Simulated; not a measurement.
**A barrier at the coupled-cluster level**

Start structure (CH7FGeO, singlet), relaxed at PBE0-D4/def2-TZVP:

Ge1  (-1.227, -0.233, 0.273)
F2  (-0.489, -1.552, -0.643)
H3  (-2.327, -0.928, 1.093)
H4  (-1.819, 0.699, -0.794)
C5  (0.187, 0.552, 1.328)
H6  (1.039, -0.752, -1.518)
O7  (1.594, 0.022, -1.680)
H8  (-0.195, 1.406, 1.890)
H9  (0.584, -0.183, 2.029)
H10  (0.980, 0.883, 0.657)
H11  (1.672, 0.086, -2.634)
(Å)

The step: CH₅FGe ([CH3][GeH2][F]) + H₂O → CH₆GeO ([CH3][GeH2][OH]) + HF; bonds formed: Ge1–O7, F2–H6; bonds broken: Ge1–F2, H6–O7. Program: an electronic-structure code. Basis: def2-TZVPP and def2-QZVPP. Cores are frozen in the correlated methods. Filled d shells of the heavier atoms are correlated. The def2 sets are not built for correlating such inner shells, so the correlated values are less sure here. Extrapolation: Hartree–Fock as exp(−7.88 √X), correlation as X^−2.97. Energies below are by CCSD(T) at an estimated basis limit (MP2 extrapolated from triple and quadruple zeta, plus CCSD(T) − MP2 in triple zeta).

(1) What are the electronic barrier and the energy of the step, from the start structure to the end structure? (Judge from chemistry; the value comes from the calculation.)

No T1 diagnostic of these runs exceeds 0.012.

## Answers

(1) By the calculation: Barrier 1.193 eV; step energy 0.140 eV (uphill); reverse barrier, their difference, 1.053 eV. Barrier and step energy count from the start structure, the reverse barrier from the end structure.

The saddle point: One imaginary mode of 345i cm⁻¹.
```
  pair  start (Å)  saddle (Å)  end (Å)
Ge1–O7       3.44        2.03     1.81
 F2–H6       1.93        1.33     0.95
Ge1–F2       1.77        2.08     3.59
 H6–O7       0.97        1.06     1.61
```

Zero-point energy (harmonic, PBE0-D4): ZPE is 2.140 eV at the start and 2.125 eV at the saddle, so the barrier goes from 1.193 to 1.177 eV.

The step is the kind of ligand exchange by which a precursor binds to a hydroxyl group, or is hydrolysed, in atomic layer deposition of oxides.

Labels in which every atom is bracketed show which atoms are joined, not bond orders.

For scale, one of the runs: CCSD(T)/def2-TZVPP, 239 basis functions, launched by `dft run in.yaml --threads 8 --pin off --events-out ev --progress --plain --max-ram 19148MiB`. Time: 22 s of wall clock on 8 CPU threads of an Intel Xeon 6975P-C; the host was shared. Peak host memory: 5.2 GiB.
